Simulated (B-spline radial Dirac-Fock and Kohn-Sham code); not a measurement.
Po⁴⁰⁺: eigenvalues, ΔSCF and the reference

System: Po⁴⁰⁺, configuration [Kr] 4d8.

The density-functional columns are spherical, spin-unpolarised Dirac-Kohn-Sham results without Breit or QED terms: −ε is minus the orbital energy of the initial state and ΔSCF the difference of two total energies. The reference in the last column comes from ΔSCF Dirac-Fock with Breit, self-energy and vacuum polarisation, finite nucleus, configuration average. All numbers are from a B-spline atomic structure program, in eV; a selection of levels is shown. For the 1s level of heavy atoms much of the gap between ΔSCF and the reference is the Breit and QED part, -537.8 eV here; for other levels the error of the functional can be larger.

```csv
level,LDA −ε,LDA ΔSCF,Dirac-Fock
K,94706.1,95401.2,94873.4
L1,18513.9,18667.6,18718.3
L2,17876.5,18067.9,18021.1
L3,15423.7,15585.0,15594.0
M1,5792.8,5855.2,5914.0
M2,5506.0,5571.9,5605.3
M3,4945.9,5006.2,5043.7
N1,2492.7,2525.6,2551.3
N2,2366.7,2399.8,2411.7
N3,2196.1,2227.1,2241.6
"N4,5",1972.9,2004.5,2002.3
```

Values without a named source are computed, but for edge energies of neutral atoms, which are taken from tables.
